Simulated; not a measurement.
One change: `NC1N[SiH2]1` becomes `[AlH2][CH]1N[SiH2]1`.

PBE0-D4/def2-TZVP geometries, multiplicity 1. Each molecule was computed in one conformer, which needn't be the lowest.

```csv
property,`NC1N[SiH2]1`
HOMO energy (ωB97M-V/def2-TZVPP) / eV,-9.11
HOMO–LUMO gap (ωB97M-V/def2-TZVPP) / eV,10.64
HOMO–LUMO gap (PBE0/def2-TZVPP) / eV,6.69
HOMO energy (B3LYP/def2-TZVPP) / eV,-6.61
size of the dipole moment (ωB97M-V/def2-TZVPP) / D,1.12
size of the dipole moment (B3LYP/def2-TZVPP) / D,1.09
```

(1) Give the same properties after the change, and the shifts. (Best estimate.)

Answers

(1) The program gave:
```
                                          property  `[AlH2][CH]1N[SiH2]1`  shift
             HOMO energy (ωB97M-V/def2-TZVPP) / eV                  -8.57   0.54
           HOMO–LUMO gap (ωB97M-V/def2-TZVPP) / eV                   9.04  -1.60
              HOMO–LUMO gap (PBE0/def2-TZVPP) / eV                   5.29  -1.40
               HOMO energy (B3LYP/def2-TZVPP) / eV                  -6.19   0.42
size of the dipole moment (ωB97M-V/def2-TZVPP) / D                   2.01   0.89
  size of the dipole moment (B3LYP/def2-TZVPP) / D                   2.00   0.91
```

With PBE0 the HOMO rises by 0.43 eV and the LUMO falls by 0.97 eV, so the gap narrows by about 1.40 eV. PBE moves the HOMO by 0.24 eV and ωB97M-V by 0.54 eV. Dipoles are sizes alone; their direction can turn.

B3LYP here is the variant with VWN-RPA as its local correlation; programs differ in this.

Positive LUMOs are unbound, so they and the gaps depend on the basis.

Wall times of runs on species here (10 atoms): PBE0-D4/def2-TZVPP single point (2 runs), 3.5 to 3.9 s each; B97M-V/def2-TZVPP single point (2 runs), 13 to 14 s each; wB97M-V/def2-TZVPP single point (2 runs), 15 s each; PBE0-D4/def2-TZVP relaxation (2 runs), 39 to 48 s each; PBE0-D4/def2-TZVP vibrational analysis (2 runs), 2.5 to 2.9 min each. They ran on 2 threads of Arm Neoverse V1 or Arm Neoverse V2. The hosts were shared with other jobs. The program was a development build.
